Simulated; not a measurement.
Species: Sg IV. Configuration: [Hg] 5f14 6p5.75 6d3 7p0.25 (fractional occupations, a model configuration). All-electron calculation, scalar-relativistic Kohn-Sham, BP86, spin-polarised, spherical densities, point nucleus; open shells are filled with parallel spins first (spin-orbit coupling, left out, can overturn this in heavy ions). Program: a radial shooting solver on a logarithmic mesh with Libxc functionals.

Normalised radial functions P(r) = r R(r), r in bohr:

r            7p up
0.0007623   0.0012
0.0008945   0.0015
0.00105     0.0019
0.001232    0.0025
0.001434    0.0031
0.001683    0.0039
0.001975    0.0050
0.002318    0.0064
0.002698    0.0080
0.003166    0.0102
0.003716    0.0128
0.00436     0.0161
0.005076    0.0199
0.005957    0.0247
0.006991    0.0305
0.008203    0.0373
0.00955     0.0445
0.01121     0.0529
0.01315     0.0618
0.01543     0.0704
0.01811     0.0778
0.02108     0.0825
0.02474     0.0834
0.02904     0.0781
0.03407     0.0646
0.03967     0.0433
0.04655     0.0117
0.05463    -0.0266
0.06411    -0.0663
0.07463    -0.0974
0.08758    -0.1131
0.1028     -0.1017
0.1206     -0.0588
0.1404      0.0063
0.1648      0.0833
0.1934      0.1417
0.2269      0.1530
0.2642      0.1054
0.31        0.0024
0.3638     -0.1193
0.4269     -0.2067
0.501      -0.2129
0.5832     -0.1287
0.6844      0.0306
0.8032      0.2053
0.9425      0.3299
1.097       0.3574
1.288       0.2732
1.511       0.0881
1.773      -0.1557
2.064      -0.3887
2.422      -0.5782
2.843      -0.6673
3.336      -0.6418
3.884      -0.5313
4.558      -0.3710
5.348      -0.2184
6.276      -0.1071
7.307      -0.0448
8.575      -0.0141
10.06      -0.0033

7p up: eigenvalue -21.162 eV, 5 radial nodes at r = 0.0490, 0.139, 0.311, 0.666, 1.61 bohr, <r> = 3.22 bohr, 90 % of the charge inside 4.55 bohr.

Cost: the calculation behind this needed 0.42 s of wall time on one thread of Arm Neoverse V2. The host was shared with other jobs.
